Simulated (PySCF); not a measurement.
## `InChI=1S/C2H8SSi/c1-3-2-4/h2H2,1,4H3`

Geometry:
| atom | x (Å) | y (Å) | z (Å) |
| --- | --- | --- | --- |
| C1 | 2.387 | 0.275 | 0.353 |
| S2 | 0.870 | -0.088 | 1.259 |
| C3 | -0.333 | -0.027 | -0.085 |
| Si4 | -2.078 | -0.398 | 0.546 |
| H5 | 2.345 | 1.269 | -0.117 |
| H6 | 2.588 | -0.488 | -0.415 |
| H7 | 3.208 | 0.264 | 1.083 |
| H8 | -0.080 | -0.768 | -0.864 |
| H9 | -0.336 | 0.970 | -0.558 |
| H10 | -2.483 | 0.608 | 1.571 |
| H11 | -2.130 | -1.763 | 1.149 |
| H12 | -3.026 | -0.334 | -0.608 |

Theory: PySCF 2.14.0, GIAO LC-wPBE/aug-pcSseg-1 magnetisability, rotational g tensor and spin-rotation constants, non-relativistic, gas phase. Geometry: PBE0-D3(BJ)/def2-SVP.

Task: Give the nuclear spin-rotation constants along the inertial axes (H = +C I·J) beside the isotropic shieldings.

Result: Rotational constants 14.8657, 1.8801, 1.7406 GHz. A star marks the isotopologue with that one atom substituted, in its own axes.
| atom | isotope | Caa (kHz) | Cbb (kHz) | Ccc (kHz) | mean (kHz) | σ (ppm) |
| --- | --- | --- | --- | --- | --- | --- |
| H5 | 1H | -1.483 | -0.113 | -0.035 | -0.543 | 29.2 |
| H6 | 1H | -1.484 | -0.113 | -0.035 | -0.544 | 29.2 |
| H7 | 1H | -0.378 | -0.100 | -0.190 | -0.222 | 29.5 |
| H8 | 1H | -1.403 | -0.124 | -0.053 | -0.527 | 29.6 |
| H9 | 1H | -1.403 | -0.126 | -0.050 | -0.526 | 29.6 |
| H10 | 1H | -1.294 | -0.089 | -0.011 | -0.465 | 27.4 |
| H11 | 1H | -1.297 | -0.093 | -0.007 | -0.466 | 27.4 |
| H12 | 1H | -0.483 | -0.031 | -0.157 | -0.224 | 27.3 |
| C1 | 13C* | 1.899 | 0.268 | 0.280 | 0.815 | 166.1 |
| S2 | 33S* | 1.779 | 0.477 | 0.470 | 0.909 | 590.3 |
| C3 | 13C* | 2.020 | 0.230 | 0.240 | 0.830 | 174.7 |
| Si4 | 29Si* | -7.626 | -1.052 | -0.971 | -3.217 | 420.6 |

For the geometry as given, no vibrational averaging.

A run of the PySCF calculation behind this (12 atoms in its input) took 54 s of wall time on one thread of Intel Xeon Platinum 8488C, with a peak memory of 0.81 GiB. The host was shared with other jobs.
